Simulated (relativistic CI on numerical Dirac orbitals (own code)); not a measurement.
## Lr⁸⁴⁺: q coefficients and field-shift factors

Computed by Dirac-Coulomb-Breit CI, KLI orbitals optimised for each configuration, derivatives by finite differences, unscaled Slater integrals, QED left out (own radial code, finite nucleus).

Configurations in the expansion (outside the closed core [Ne]): 3s2 3p6 3d, 3s2 3p5 3d2, 3s 3p6 3d2, 3s2 3p6 4s, 3s2 3p6 4p, 3p6 3d3, 3p5 3d4. Double excitations out of closed p, d and f shells are left out; levels of such configurations are missing from the list, as are those of other unlisted configurations, and high levels can miss mixing partners.

With x = (α/α₀)² − 1 an excitation energy changes as ω = ω₀ + qx; K = 2q/ω₀ is the relative enhancement. Terms are leading LS components, so labels can repeat. The field-shift factor is F = δν/δ⟨r²⟩ for the transition from the lowest level.

Lowest level 3s2 3p6 3d 2D_3/2.

```tsv
Level	ω₀ (cm⁻¹)	q (cm⁻¹)	F (GHz/fm²)
3s2 3p6 3d 2D_5/2	2877260	3.005e+06	421
3s2 3p5 3d2 4D°_3/2	3209322	385900	323
3s2 3p5 3d2 4D°_1/2	3273496	413600	328
3s2 3p5 3d2 4F°_5/2	3294623	377100	325
3s2 3p5 3d2 2G°_7/2	3302658	354400	323
3s2 3p5 3d2 2P°_3/2	3628926	421700	336
3s2 3p5 3d2 4D°_5/2	6004797	3.374e+06	742
3s2 3p5 3d2 4G°_9/2	6040066	3.341e+06	742
3s2 3p5 3d2 4F°_7/2	6095748	3.362e+06	745
3s2 3p5 3d2 4D°_3/2	6156121	3.383e+06	744
3s2 3p5 3d2 2H°_11/2	6165394	3.318e+06	745
3s2 3p5 3d2 4P°_5/2	6170168	3.369e+06	746
3s2 3p5 3d2 2G°_7/2	6194739	3.349e+06	746
3s2 3p5 3d2 2S°_1/2	6292987	3.385e+06	748
3s2 3p5 3d2 2G°_7/2	6339368	3.365e+06	752
3s2 3p5 3d2 4D°_5/2	6364586	3.385e+06	754
3s2 3p5 3d2 2G°_9/2	6391043	3.35e+06	752
3s2 3p5 3d2 4S°_3/2	6418367	3.403e+06	757
3s2 3p5 3d2 2D°_3/2	6644877	3.419e+06	722
3s2 3p5 3d2 2F°_5/2	6707405	3.386e+06	757
3s2 3p5 3d2 2P°_1/2	6774217	3.394e+06	743
3s2 3p5 3d2 4G°_11/2	8900452	6.325e+06	1160
3s2 3p5 3d2 2D°_5/2	9017388	6.362e+06	1170
```

At this charge energies of transitions that change n are usually good to better than 1 %, and those within a shell (Δn = 0) to a few per cent.

**Question.** Which transition from the lowest level has the largest |K|?

**Answer.** 3s2 3p6 3d 2D_5/2 at 2877260 cm⁻¹, K = 2.09.
